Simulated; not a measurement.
The numbers below are computed, except where a source is named.
Polarisability of the nobelium ion No5+, [Rn] 5f11, at imaginary frequency. Level of theory: non-relativistic Kohn-Sham, LDA (Slater exchange, Perdew-Wang correlation), spin-polarised, spherical densities, point nucleus; open shells are filled with parallel spins first (spin-orbit coupling, left out, can overturn this in heavy ions); relativity is left out, which matters for an element this heavy (a radial shooting solver on a logarithmic mesh with Libxc functionals). Response by self-consistent Sternheimer equations with the Hartree and adiabatic LDA kernel.

w (hartree)  alpha1(iw) (bohr^3)
0.00266                    4.371
0.0143                     4.370
0.0360                     4.368
0.0697                     4.362
0.118                      4.346
0.186                      4.310
0.280                      4.236
0.413                      4.091
0.605                      3.820
0.892                      3.356
1.35                       2.664
2.12                       1.829
3.59                       1.042
6.94                      0.4429
17.5                      0.1071

Static values: alpha1 = 4.371 bohr^3 (0.6477 angstrom^3; uncoupled 8.366). C6 = 26.12, triple-dipole C9 = 80.40 atomic units. One-pole (London) frequency 4 C6 / (3 alpha1^2) = 1.823 hartree, against 2.952 for minus the highest occupied eigenvalue. The dipole shielding factor is 0.951, as the force sum rule N/Z = 0.951 demands.

The calculation behind this took 3.8 s of wall time on one thread (processor not recorded).
